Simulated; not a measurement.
The mean radii <r> (bohr) of the occupied orbitals of an atom or ion are listed with their occupations. All-electron calculation, Dirac Kohn-Sham, BLYP, spin-unpolarised, spherical densities, point nucleus. Program: a radial shooting solver on a logarithmic mesh with Libxc functionals.

orbital  occ.      <r>
1s1/2       2  0.01364
2s1/2       2  0.05648
2p1/2       2  0.04576
2p3/2       4  0.05599
3s1/2       2   0.1471
3p1/2       2   0.1382
3p3/2       4   0.1566
3d3/2       4   0.1351
3d5/2       6   0.1405
4s1/2       2   0.3199
4p1/2       2   0.3183
4p3/2       4   0.3548
4d3/2       4   0.3516
4d5/2       6   0.3626
4f5/2       6   0.3519
4f7/2       8   0.3574
5s1/2       2   0.6665
5p1/2       2   0.6933
5p3/2       4   0.7713
5d3/2       4   0.8608
5d5/2       6   0.8877
6s1/2       2    1.421
6p1/2       2    1.554
6p3/2       4    1.733
5f5/2       1    1.256

Name the element and its charge. Open shells, if any, fill j = l - 1/2 first.

Answer. Z = 92, uranium, charge +5: U5+ in [Rn] 5f1. The 1s radius gives Z: for a bare nucleus <r> = (2 gamma + 1)/(2Z) with gamma = sqrt(1 - (Z/c)^2), 0.01349 bohr for Z = 92, and screening makes it slightly larger (0.01364 here). The occupations add up to 87, and the charge is Z minus that.

Timing: the run behind this took 0.19 s (wall time) on one thread (processor not recorded).
